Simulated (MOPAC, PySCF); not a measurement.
C8H8OZr with the pieces (SMILES) c1cc[cH-]cc[cH-]c1, neutral singlet in the gas phase. The multiplicity was assumed; other spin states weren't computed. In the def2 sets core potentials replace the inner electrons of Zr.

Cartesian coordinates (Å):
```xyz
18

Zr    -0.0014     0.0005     1.2638
C      1.8565     0.0010    -0.3273
C      1.3120     1.3132    -0.3285
C     -0.0009     1.8560    -0.3301
C     -1.3130     1.3115    -0.3312
C     -1.8559    -0.0013    -0.3313
C     -1.3114    -1.3135    -0.3302
C      0.0015    -1.8563    -0.3286
C      1.3137    -1.3118    -0.3274
H      2.9438     0.0018    -0.2035
H      2.0803     2.0826    -0.2053
H     -0.0017     2.9435    -0.2079
H     -2.0825     2.0800    -0.2097
H     -2.9434    -0.0020    -0.2097
H     -2.0799    -2.0828    -0.2079
H      0.0021    -2.9437    -0.2054
H      2.0829    -2.0802    -0.2035
O     -0.0030     0.0016     3.0237
```
Charge 0, multiplicity 1.

All levels are single points at this geometry (r2SCAN-D4/def2-SVP); Pople sets use spherical d functions. Orbital energies aren't observables, and empty levels follow the basis.

```tsv
level	HOMO (eV)	LUMO (eV)	gap (eV)	dipole (D)	vertical IE, Delta-SCF (eV)
B3LYP-D3(BJ)/def2-TZVP in PySCF	-6.44	-0.91	5.53	3.22	8.23
PBE-D3(BJ)/def2-TZVP in PySCF	-5.76	-1.41	4.35	2.94	8.18
TPSSh-D3(BJ)/def2-TZVP in PySCF	-6.08	-0.92	5.16	3.13	8.12
PBE/6-31G* (LANL2DZ on Zr) in PySCF	-5.60	-1.24	4.36	2.86	8.09
PM6 in MOPAC	-8.13	-1.96	6.17	2.85	–
PM7 in MOPAC	-7.89	0.63	8.52	1.22	–
```
